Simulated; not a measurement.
The rutherfordium ion Rf+ inside a hard spherical wall (all orbitals vanish at R), configuration held at [Rn] 5f14 6d1 7s2 and not refilled when levels cross. All-electron calculation, scalar-relativistic Kohn-Sham, LDA (Slater exchange, VWN5 correlation), spin-unpolarised, spherical densities, finite nucleus; Fermi nuclear charge, rms radius 5.95 fm (estimated from 0.836 A^(1/3) + 0.57 fm). Program: a radial shooting solver on a logarithmic mesh with Libxc functionals. Eigenvalues in eV, with the zero of energy where the potential of the charges vanishes at infinity; a dash marks a level that is unbound or too diffuse for the functional's potential to be trusted. A positive occupied level is held by the wall or, in an anion where self-interaction has pushed it up, behind a barrier. The pressure on the wall is -dE/dV.

R (bohr)  E (hartree)  kinetic (hartree)    e(6p)    e(5f)    e(7s)   e(6d)  e(7p, empty)  e(7d, empty)  pressure (GPa)
free      -38442.4973          48060.192  -42.048  -26.093  -12.747  -9.692        -6.480        -2.050               0
20        -38442.4973          48060.192  -42.048  -26.093  -12.747  -9.692        -6.480        -2.043        < 0.0001
15        -38442.4973          48060.192  -42.048  -26.093  -12.747  -9.692        -6.479        -1.970        < 0.0001
12        -38442.4973          48060.193  -42.048  -26.093  -12.747  -9.691        -6.476        -1.724        < 0.0001
8         -38442.4960          48060.209  -41.980  -26.022  -12.689  -9.629        -6.213         0.363          0.0749
6         -38442.4705          48060.427  -41.337  -25.350  -12.019  -9.004        -4.473         5.827            2.51
5         -38442.3856          48060.970  -40.156  -24.090  -10.386  -7.709        -1.063        13.408            14.8
4         -38442.0266          48062.845  -37.418  -21.072   -4.977  -4.105         8.793        30.995             102
3.5       -38441.4802          48065.499  -34.632  -17.935    1.988   0.036        20.294        48.796             312
3         -38440.1184          48071.891  -29.242  -11.976   16.900   8.324        42.879        80.543            1120
1.5       -38365.5507          48353.752   141.73   112.60   439.99  240.00        553.05        666.55          245000

Timing: 11 timed runs behind this needed 0.16 to 0.2 s of wall time each (median 0.18 s), on one thread (processor not recorded).
